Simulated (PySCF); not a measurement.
Isomers of C8H14Si, one GFN2-xTB conformer each. Single-point energies are computed at PBE0/pcSseg-1 (PySCF, gas phase, no added dispersion term), electronic only.

Question: Rank them by PBE0/pcSseg-1 energy, lowest first (kJ/mol).
A. `[CH2:1]=[C:2]([CH3:3])[C:4]1([C:5](=[CH2:6])[CH3:7])[CH2:8][SiH2:9]1` with C1–C2–C4–C5 26°, C2–C4–C5–C6 -105°
B. `[CH3:1][CH2:2][C:3]1=[CH:4][SiH2:5][C@H:6]2[CH2:7][C@@H:8]1[CH2:9]2` with C1–C2–C3–C4 105°
C. `[CH2:1]=[CH:2][C@@H:3]1[SiH2:4][CH2:5][C@H:6]1[C:7](=[CH2:8])[CH3:9]` with C1–C2–C3–Si4 -116°, C5–C6–C7–C8 51°

Answer: B (0.0), C (94.8), A (130.9).

As drawn, the lowest has a four-membered ring, which the highest lacks; the highest has a three-membered ring, which the lowest lacks. GFN2-xTB itself gives, in the same order: 0.0, 119.5, 171.3. Both levels put the same isomer lowest; measured from each level's own lowest isomer, the values differ by up to 40.4 kJ/mol (C=C(C)C1(C(=C)C)C[SiH2]1: 171.3 against 130.9).

Q: Which frontier levels, dipoles and rotational constants go with these structures?

A: 
```csv
SMILES,"HOMO (eV, PBE0/pcSseg-1)",LUMO (eV),dipole (D),"A, B, C (MHz)"
CCC1=C[SiH2][C@H]2C[C@@H]1C2,-6.97,-0.05,1.15,"2400, 1088, 909.8"
C=C[C@@H]1[SiH2]C[C@H]1C(=C)C,-6.59,-0.01,0.59,"1631, 1110, 787.0"
C=C(C)C1(C(=C)C)C[SiH2]1,-6.09,-0.18,0.71,"1536, 1379, 984.2"
```

Cost: 3 timed runs behind this (PBE0/pcSseg-1 NMR shielding; inputs of 23 atoms) needed 1.7 to 2.4 min of wall time each, on one thread of Arm Neoverse N1 or Intel Xeon at 2.5 GHz. The hosts were shared, so the times are rough.
